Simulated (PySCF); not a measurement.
Al(H)2(Cl)(OH2) (AlClH4O), SMILES O.[AlH2][Cl] (of its parts, which are bonded in the computed structure), neutral, multiplicity 1.

Geometry: PBE-D3(BJ)/def2-TZVP.

The numbers are results of PySCF 2.14.0 with IEF-PCM-B3LYP/def2-SVP, not measurements.

The values are the electrostatic part of the solvation free energy, E(continuum) − E(gas) at the gas-phase geometry, in a cavity of scaled van der Waals radii (PySCF's table); cavitation and dispersion terms are not included. A continuum can't describe solvent molecules that bind to the metal. In vacuum the orbital gap is 6.94 eV. The dipole moment in vacuum is 4.33 D.

Computed values in water (ε = 78.36), N,N-dimethylformamide (ε = 37.22), diethylether (ε = 4.24):
```tsv
solvent	ε	ΔG(elec) (kcal/mol)	dipole (D)	gap (eV)
water	78.36	-12.4	5.22	7.92
N,N-dimethylformamide	37.22	-12.1	5.20	7.91
diethylether	4.24	-8.5	4.94	7.71
```
